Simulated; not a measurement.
`C=[C](F)[SnH2][CH3]` and `C=C(F)[SiH3]` differ in one atom or group.

PBE0-D4/def2-TZVP geometries, multiplicity 1. Each molecule was computed in one conformer, which needn't be the lowest.

Elements past krypton have def2 core potentials.

```json
{"property": "HOMO–LUMO gap (B3LYP/def2-TZVPP) / eV", "`C=[C](F)[SnH2][CH3]`": "7.08"}
{"property": "size of the dipole moment (PBE/def2-TZVPP) / D", "`C=[C](F)[SnH2][CH3]`": "1.93"}
{"property": "HOMO energy (PBE0/def2-TZVPP) / eV", "`C=[C](F)[SnH2][CH3]`": "-7.58"}
{"property": "LUMO energy (ωB97M-V/def2-TZVPP) / eV", "`C=[C](F)[SnH2][CH3]`": "1.52"}
{"property": "HOMO energy (ωB97M-V/def2-TZVPP) / eV", "`C=[C](F)[SnH2][CH3]`": "-9.83"}
{"property": "LUMO energy (B3LYP/def2-TZVPP) / eV", "`C=[C](F)[SnH2][CH3]`": "-0.28"}
```

(1) What does the change do to each property? (An estimate is asked.)

## Answers

(1) Computed: 
| property | `C=C(F)[SiH3]` | shift |
| --- | --- | --- |
| HOMO–LUMO gap (B3LYP/def2-TZVPP) / eV | 6.95 | -0.13 |
| size of the dipole moment (PBE/def2-TZVPP) / D | 1.17 | -0.76 |
| HOMO energy (PBE0/def2-TZVPP) / eV | -7.82 | -0.24 |
| LUMO energy (ωB97M-V/def2-TZVPP) / eV | 1.70 | 0.18 |
| HOMO energy (ωB97M-V/def2-TZVPP) / eV | -10.07 | -0.24 |
| LUMO energy (B3LYP/def2-TZVPP) / eV | -0.64 | -0.36 |

With PBE0 the HOMO falls by 0.24 eV and the LUMO falls by 0.38 eV, so the gap narrows by about 0.14 eV. PBE moves the HOMO by -0.24 eV and ωB97M-V by -0.24 eV. Dipoles are sizes alone; their direction can turn.

B3LYP here is the variant with VWN-RPA as its local correlation; programs differ in this.

Positive LUMOs are unbound, so they and the gaps depend on the basis.

Wall times of runs on species here (9 to 12 atoms): PBE0-D4/def2-TZVPP single point (2 runs), 2.3 to 6.5 s each on 2 to 4 threads; B97M-V/def2-TZVPP single point, 7.5 s on 2 threads; wB97M-V/def2-TZVPP single point (2 runs), 9.5 to 20 s each on 2 to 4 threads; PBE0-D4/def2-TZVP relaxation (2 runs), 22 to 69 s each on 2 to 4 threads; PBE0-D4/def2-TZVP vibrational analysis, 94 s on 2 threads. They ran on AMD EPYC or Arm Neoverse V2. The hosts were shared with other jobs. The program was a development build.
